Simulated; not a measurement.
trans-PdBr2(PMe3)2 (C6H18Br2P2Pd). Charge 0, multiplicity 1. Geometry PBE-D4/def2-SVP.

| atom | x (Å) | y (Å) | z (Å) |
| --- | --- | --- | --- |
| Pd1 | -0.003 | -0.004 | 0.003 |
| Br2 | 0.308 | 1.297 | 2.080 |
| P3 | 1.902 | -1.286 | 0.379 |
| C4 | 3.156 | -1.097 | -0.950 |
| C5 | 2.853 | -0.992 | 1.924 |
| C6 | 1.547 | -3.088 | 0.424 |
| H7 | 4.024 | -1.768 | -0.779 |
| H8 | 3.501 | -0.044 | -0.973 |
| H9 | 2.670 | -1.332 | -1.917 |
| H10 | 3.183 | 0.064 | 1.955 |
| H11 | 2.193 | -1.158 | 2.797 |
| H12 | 3.729 | -1.670 | 1.971 |
| H13 | 0.869 | -3.301 | 1.274 |
| H14 | 1.032 | -3.361 | -0.517 |
| H15 | 2.482 | -3.675 | 0.540 |
| Br16 | -0.285 | -1.282 | -2.092 |
| P17 | -1.906 | 1.281 | -0.376 |
| C18 | -2.910 | 0.923 | -1.872 |
| C19 | -3.123 | 1.178 | 0.997 |
| C20 | -1.528 | 3.073 | -0.521 |
| H21 | -3.781 | 1.608 | -1.923 |
| H22 | -3.252 | -0.129 | -1.840 |
| H23 | -2.278 | 1.038 | -2.773 |
| H24 | -3.480 | 0.133 | 1.084 |
| H25 | -2.607 | 1.455 | 1.937 |
| H26 | -3.986 | 1.851 | 0.814 |
| H27 | -0.980 | 3.383 | 0.390 |
| H28 | -0.873 | 3.232 | -1.400 |
| H29 | -2.456 | 3.670 | -0.637 |

In the def2 sets Pd takes a core potential; there is no spin–orbit coupling.

Question: Estimate the orbital energies around the gap (eV) with PBE-D4/def2-SVP, PBE-D4/def2-TZVP, r2SCAN-D4/def2-TZVP, PBE0-D4/def2-SVP, PBE0-D4/def2-TZVP.

Answer: 
```csv
orbital,PBE-D4/def2-SVP,PBE-D4/def2-TZVP,r2SCAN-D4/def2-TZVP,PBE0-D4/def2-SVP,PBE0-D4/def2-TZVP
HOMO−9,-7.31,-7.44,-7.75,-8.96,-9.03
HOMO−8,-6.84,-7.02,-7.33,-8.55,-8.67
HOMO−7,-6.71,-6.80,-7.07,-8.00,-8.08
HOMO−6,-6.56,-6.72,-6.98,-7.92,-7.98
HOMO−5,-6.30,-6.44,-6.71,-7.64,-7.77
HOMO−4,-5.88,-6.08,-6.38,-7.15,-7.31
HOMO−3,-5.42,-5.58,-5.82,-6.98,-7.08
HOMO−2,-5.40,-5.56,-5.80,-6.58,-6.68
HOMO−1,-5.15,-5.33,-5.59,-6.50,-6.63
HOMO,-4.82,-5.02,-5.27,-6.23,-6.38
LUMO,-2.49,-2.66,-2.61,-1.76,-1.88
LUMO+1,-0.54,-0.82,-0.61,0.14,-0.08
LUMO+2,0.30,-0.06,0.50,1.03,0.67
LUMO+3,0.49,0.16,0.55,1.32,0.98
LUMO+4,0.76,0.31,0.98,1.59,1.14
LUMO+5,1.11,0.65,1.03,2.02,1.55
```

Wall times with 29 atoms in the input: PBE-D4/def2-SVP single point, 11 s; PBE-D4/def2-TZVP single point, 23 s; PBE0-D4/def2-SVP single point, 25 s; r2SCAN-D4/def2-TZVP single point, 42 s; PBE0-D4/def2-TZVP single point, 79 s. They ran on 6 threads of Intel Xeon at 2.5 GHz. Launch command: `dft run in.yaml --threads 6 --pin off --events-out ev --progress --plain --max-ram 7833MiB`. The times give a sense of scale, and aren't a controlled comparison. The hosts were shared with other jobs. The program was a development build.
